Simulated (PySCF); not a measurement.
Compound: C₃H₆FNSi.
Numbering: `[H]/[N:4]=[CH:3]\[C:2](=[CH2:1])[SiH2:5][F:6]` (hydrogens: H7, H8 on C1; H9 on C3; H10 on N4; H11, H12 on Si5)

The same species was optimised twice, with GFN2-xTB and with PBE0-D3(BJ)/def2-SVP (PySCF), and the same property calculations (PySCF, gas phase) were run on both structures.

| coordinate | GFN2-xTB | PBE0-D3(BJ)/def2-SVP | change |
| --- | --- | --- | --- |
| C2–Si5 (Å) | 1.893 | 1.872 | -0.021 |
| Si5–F6 (Å) | 1.614 | 1.633 | +0.019 |
| C3=N4 (Å) | 1.257 | 1.270 | +0.013 |
| C1=C2 (Å) | 1.335 | 1.345 | +0.010 |
| C2–C3 (Å) | 1.469 | 1.479 | +0.010 |
| C1–C2–Si5 (°) | 121.9 | 119.2 | -2.7 |
| C3–C2–Si5 (°) | 119.6 | 121.0 | +1.4 |
| C1–C2–C3 (°) | 118.5 | 119.7 | +1.2 |
| C2–Si5–F6 (°) | 108.2 | 108.8 | +0.6 |
| C2–C3–N4 (°) | 128.6 | 128.0 | -0.6 |
| C1–C2–C3–N4 (°) | -174 | -170 | +4 |
| C1–C2–Si5–F6 (°) | 119 | 136 | +17 |

Rotational constants: A = 3651, B = 2400, C = 1619 MHz (GFN2-xTB) against A = 3554, B = 2534, C = 1595 MHz (PBE0-D3(BJ)/def2-SVP). Point groups within 0.08 Å: C1 and C1.

On the GFN2-xTB structure: lowest singlet, TDDFT (eV) 4.30 [PBE0/def2-SVPD]; lowest triplet, Tamm–Dancoff (eV) 3.56 [PBE0/def2-SVPD]; isotropic polarisability (au) 69.5 [PBE0/def2-SVPD]; HOMO (eV) -7.71 [PBE0/def2-SVPD]; LUMO (eV) -1.80 [PBE0/def2-SVPD]; dipole (D) 3.43 [PBE0/def2-SVPD]; HOMO (eV) -7.66 [PBE0/pcSseg-1]; LUMO (eV) -1.74 [PBE0/pcSseg-1]; dipole (D) 3.45 [PBE0/pcSseg-1]; GIAO shielding of C1 (ppm) 39.0 [PBE0/pcSseg-1]; GIAO shielding of C2 (ppm) 34.5 [PBE0/pcSseg-1]; GIAO shielding of C3 (ppm) 11.6 [PBE0/pcSseg-1]; GIAO shielding of N4 (ppm) -101.8 [PBE0/pcSseg-1]; GIAO shielding of Si5 (ppm) 350.2 [PBE0/pcSseg-1]; GIAO shielding of F6 (ppm) 388.9 [PBE0/pcSseg-1].

What do these properties become on the PBE0-D3(BJ)/def2-SVP structure?

```json
{"property": "lowest singlet, TDDFT (eV)", "level": "PBE0/def2-SVPD", "on GFN2-xTB": "4.30", "on PBE0-D3(BJ)/def2-SVP": "4.35", "change": "+0.05"}
{"property": "lowest triplet, Tamm–Dancoff (eV)", "level": "PBE0/def2-SVPD", "on GFN2-xTB": "3.56", "on PBE0-D3(BJ)/def2-SVP": "3.47", "change": "-0.09"}
{"property": "isotropic polarisability (au)", "level": "PBE0/def2-SVPD", "on GFN2-xTB": "69.5", "on PBE0-D3(BJ)/def2-SVP": "70.6", "change": "+1.1"}
{"property": "HOMO (eV)", "level": "PBE0/def2-SVPD", "on GFN2-xTB": "-7.71", "on PBE0-D3(BJ)/def2-SVP": "-7.82", "change": "-0.11"}
{"property": "LUMO (eV)", "level": "PBE0/def2-SVPD", "on GFN2-xTB": "-1.80", "on PBE0-D3(BJ)/def2-SVP": "-1.86", "change": "-0.06"}
{"property": "dipole (D)", "level": "PBE0/def2-SVPD", "on GFN2-xTB": "3.43", "on PBE0-D3(BJ)/def2-SVP": "3.66", "change": "+0.23"}
{"property": "energy, GFN2-xTB geometry as zero (kcal/mol)", "level": "PBE0/def2-SVPD", "on GFN2-xTB": "0.0", "on PBE0-D3(BJ)/def2-SVP": "-1.9", "change": "-1.9"}
{"property": "HOMO (eV)", "level": "PBE0/pcSseg-1", "on GFN2-xTB": "-7.66", "on PBE0-D3(BJ)/def2-SVP": "-7.78", "change": "-0.12"}
{"property": "LUMO (eV)", "level": "PBE0/pcSseg-1", "on GFN2-xTB": "-1.74", "on PBE0-D3(BJ)/def2-SVP": "-1.80", "change": "-0.06"}
{"property": "dipole (D)", "level": "PBE0/pcSseg-1", "on GFN2-xTB": "3.45", "on PBE0-D3(BJ)/def2-SVP": "3.67", "change": "+0.22"}
{"property": "energy, GFN2-xTB geometry as zero (kcal/mol)", "level": "PBE0/pcSseg-1", "on GFN2-xTB": "0.0", "on PBE0-D3(BJ)/def2-SVP": "-1.7", "change": "-1.7"}
{"property": "GIAO shielding of C1 (ppm)", "level": "PBE0/pcSseg-1", "on GFN2-xTB": "39.0", "on PBE0-D3(BJ)/def2-SVP": "37.8", "change": "-1.2"}
{"property": "GIAO shielding of C2 (ppm)", "level": "PBE0/pcSseg-1", "on GFN2-xTB": "34.5", "on PBE0-D3(BJ)/def2-SVP": "32.8", "change": "-1.7"}
{"property": "GIAO shielding of C3 (ppm)", "level": "PBE0/pcSseg-1", "on GFN2-xTB": "11.6", "on PBE0-D3(BJ)/def2-SVP": "7.7", "change": "-3.9"}
{"property": "GIAO shielding of N4 (ppm)", "level": "PBE0/pcSseg-1", "on GFN2-xTB": "-101.8", "on PBE0-D3(BJ)/def2-SVP": "-109.2", "change": "-7.4"}
{"property": "GIAO shielding of Si5 (ppm)", "level": "PBE0/pcSseg-1", "on GFN2-xTB": "350.2", "on PBE0-D3(BJ)/def2-SVP": "348.5", "change": "-1.7"}
{"property": "GIAO shielding of F6 (ppm)", "level": "PBE0/pcSseg-1", "on GFN2-xTB": "388.9", "on PBE0-D3(BJ)/def2-SVP": "387.1", "change": "-1.8"}
```

The heavy atoms differ by 0.120 Å rms after alignment. Among bonds between heavy atoms C2–Si5 changes most (-0.021 Å). Changes are differences of the printed values. Neither structure is proved a minimum here.

The values belong to the conformer `[H]/[N:4]=[CH:3]\[C:2](=[CH2:1])[SiH2:5][F:6]`: C1–C2–C3–N4 -170°, C1–C2–Si5–F6 136°.

Wall times with 12 atoms in the input: PBE0/pcSseg-1 NMR shielding (2 runs), 7.1 to 24 s each; PBE0-D3(BJ)/def2-SVP geometry optimisation, 45 s; TDDFT PBE0/def2-SVPD (2 runs), 36 s to 1.8 min each. They ran on one thread of various Arm Neoverse and Intel Xeon processors. The times give a sense of scale, and aren't a controlled comparison. The hosts were shared with other jobs, which can slow a run.
